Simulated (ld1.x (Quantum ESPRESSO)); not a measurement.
# Am (Z = 95): one change to a TM potential, before and after

* Element: Am (Z = 95)
* Generator: ld1.x (Quantum ESPRESSO) 7.5
* Type: norm-conserving Troullier–Martins (Kleinman–Bylander form)
* Functional: PBEsol
* Relativity: scalar-relativistic
* Frozen core: [Rn]
* Valence charge: 9
* Reference configuration: 5f7 6d0 7s1.5 7p0.5
* Partial waves: 7p (bound): rc 3.55 bohr; 6d (bound, empty): rc 4.20 bohr; 5f (bound): rc 1.10 bohr; 7s (bound): rc 2.95 bohr
* Local potential: the s channel
* Core correction: Bessel-smoothed model core inside 0.55 bohr

All-electron outer shells of the reference configuration (PBEsol, scalar-relativistic, ld1.x):

| shell | level (eV) | outermost node (bohr) | outermost maximum (bohr) |
| --- | --- | --- | --- |
| 6s | -51.74 | 0.73 | 1.26 |
| 6p | -23.74 | 0.83 | 1.52 |
| 7s | -4.43 | 1.66 | 3.39 |
| 5f | -3.38 | 0.41 | 0.96 |
| 6d | -1.81 | 1.01 | 2.42 |
| 7p | -1.32 | 2.14 | 5.06 |

Change: fully relativistic.

Cutoffs: the cutoffs (Ry, on a coarse ladder) from which the occupation-weighted sum of valence levels, in a spherical-Bessel basis at the reference potential, stays within 10 and 1 mRy of its value at 400 Ry; they do not see the model core or the augmentation charge, which bear on the density cutoff. Errors are all-electron minus pseudo energies relative to the spin-unpolarised reference configuration.

Problem. Predict the effect on cutoff, ghosts and configuration errors.

Solution. The potential gets neither clearly harder nor softer (160 Ry and 200 Ry → 160 Ry and 200 Ry); of the 7 tests that both files solve, the error grows in 1 and shrinks in 4 by more than 15 % and 0.3 meV (median size 26.5 → 20.2 meV); neither file shows a bound ghost at the reference potential, the only one tested.

```csv
quantity,base,changed
"cutoff, loose",160 Ry,160 Ry
"cutoff, tight",200 Ry,200 Ry
bound ghosts,none,none
"error for 5f7 6d0 7s2 7p0, meV [ΔE -1.52 → -1.50 eV]",-0.4,-1.8
"error for 5f7 6d0 7s1 7p0, meV [ΔE 4.89 → 4.94 eV]",-8.0,-4.6
"error for 5f7 6d0 7s0 7p0, meV [ΔE 16.69 → 16.76 eV]",-76,-69
"error for 5f6 6d1 7s2 7p0, meV [ΔE 1.12 → 0.93 eV]",-611,-639
"error for 5f7 6d0 7s1 7p1, meV [ΔE 1.58 → 1.55 eV]",-3.8,-2.3
"error for 5f7 6d0 7s0 7p1, meV [ΔE 8.92 → 8.87 eV]",-27,-20
"error for 5f7 6d0 7s0 7p2, meV [ΔE 4.89 → 4.79 eV]",-26,-21
s: phases at 4.55 bohr within 0.05 rad from the reference energy up to (Ry; the scan ends near 5),0.7,0.7
```

Base: These tests converged, but a pseudo level misses the all-electron one widely, so the file describes the atom poorly there or has found another state: 5f6 6d1 7s2 7p0: 5f by 1.5 eV (a node warning on the way). Changed file: These tests converged, but a pseudo level misses the all-electron one widely, so the file describes the atom poorly there or has found another state: 5f6 6d1 7s2 7p0: 5f by 1.5 eV (a node warning on the way).

The phases are scanned on a grid, which can step over a narrow ghost, so a range of agreement may be shorter than given.

Run times: of two timed runs behind this, the shorter took 2 s of wall time and the longer 3 s, on one thread (processor not recorded).
